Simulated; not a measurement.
Reactions of CH9BSi3, SMILES `C[SiH]1[SiH2]B1[SiH3]`.

Gas-phase electronic energies from the program, PBE0-D4/def2-TZVP geometries. CCSD(T)/CBS adds triple-zeta CCSD(T) − MP2 to the extrapolated MP2 energy (def2 sets, frozen cores). Functionals use def2-TZVPP. For Ge, Sc outer-core shells are correlated without core-valence functions, which leaves a few kJ/mol of doubt a bond. Scalar relativity is left out up to krypton. Each species was taken in one conformer, which may not be the lowest.

| reaction | B2PLYP (kJ/mol) | ωB97X-V (kJ/mol) | CCSD/CBS(def2) (kJ/mol) |
| --- | --- | --- | --- |
| `C[SiH]1[SiH2]B1[SiH3]` + `CC1[SiH2][SiH2]1` → `[SiH3]CC1[SiH2][SiH2]1` + `C[SiH]1B[SiH2]1` | 27 | 26 | 26 |
| `C[SiH]1[SiH2]B1[SiH3]` + `CB1CN1` → `CB1CN1[SiH3]` + `C[SiH]1B[SiH2]1` | -57 | -52 | -55 |
| `C[SiH]1[SiH2]B1[SiH3]` + `[CH3][AlH][OH]` → `[CH3][AlH][O][SiH3]` + `C[SiH]1B[SiH2]1` | -94 | -88 | -92 |
| `C[SiH]1[SiH2]B1[SiH3]` + `OC[SiH2]O` → `OC[SiH2]O[SiH3]` + `C[SiH]1B[SiH2]1` | -93 | -90 | -94 |
| `C[SiH]1[SiH2]B1[SiH3]` + `[NH2][Sc]([OH])[OH]` → `[NH2][Sc]([OH])[O][SiH3]` + `C[SiH]1B[SiH2]1` | -98 | -92 | -97 |
| `C[SiH]1[SiH2]B1[SiH3]` + `[NH2][GeH]([OH])[F]` → `[OH][GeH]([F])[SiH3]` + `C[SiH]1[SiH2]B1N` | -66 | -79 | -65 |
| `C[SiH]1[SiH2]B1[SiH3]` + `N=C([SiH3])S` → `N=C([SiH3])S[SiH3]` + `C[SiH]1B[SiH2]1` | -28 | -29 | -28 |

**Question.** Give the CCSD(T)/CBS values in the same order. (Best estimate.)

**Answer.** The program gave: 27, -52, -86, -88, -93, -58, -28 kJ/mol.

Largest T1 diagnostic: 0.016, for `[NH2][Sc]([OH])[OH]`.

Wall times of runs on species here (8 to 15 atoms): PBE0-D4/def2-TZVPP single point (17 runs), 2.2 to 6.5 s each on 2 to 4 threads, plus one NVIDIA H100 GPU for 2 of the runs; PBE0-D4/def2-TZVP vibrational analysis (10 runs), 63 s to 3.6 min each on 2 to 4 threads, plus one NVIDIA H100 GPU for one of the runs. They ran on various AMD EPYC, Arm Neoverse and Intel Xeon processors (where recorded). Some hosts and some GPUs were shared with other jobs. The program was a development build.
